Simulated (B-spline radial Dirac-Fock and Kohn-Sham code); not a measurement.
## The Mc atom: differential elastic cross section for positrons at 59.2 keV

Calculated with a radial B-spline solver, using relativistic (Dirac) partial waves in the static field of the Dirac-Fock atom, without polarisation or absorption potentials.

```tsv
θ (°)	dσ/dΩ (Å²/sr)	Sherman function
0	256	0.000
1	86.6	0.000
2	23.4	0.000
3	8.21	0.000
5	1.81	0.000
7	0.633	0.000
10	0.206	0.001
15	0.0541	0.001
20	0.0208	0.002
25	0.00988	0.002
30	0.00531	0.003
40	0.00194	0.005
50	0.000889	0.006
60	0.000474	0.007
70	0.000282	0.008
80	0.000182	0.009
90	0.000126	0.009
100	9.25e-05	0.009
110	7.11e-05	0.008
120	5.71e-05	0.008
130	4.77e-05	0.007
140	4.13e-05	0.006
150	3.70e-05	0.004
160	3.43e-05	0.003
170	3.28e-05	0.002
180	3.23e-05	0.000
```

The total elastic cross section is 0.457 Å², the first transport cross section 0.00350 Å² and the second, weighted with (3/2) sin²θ, 0.00823 Å². The mean deflection is ⟨1 − cos θ⟩ = 0.00766, and 0.088 % of the collisions scatter beyond 90°.

Phase shifts modulo π (rad) for κ = −1 to −5: 1.543, -0.621, 0.006, 0.447, 0.779.
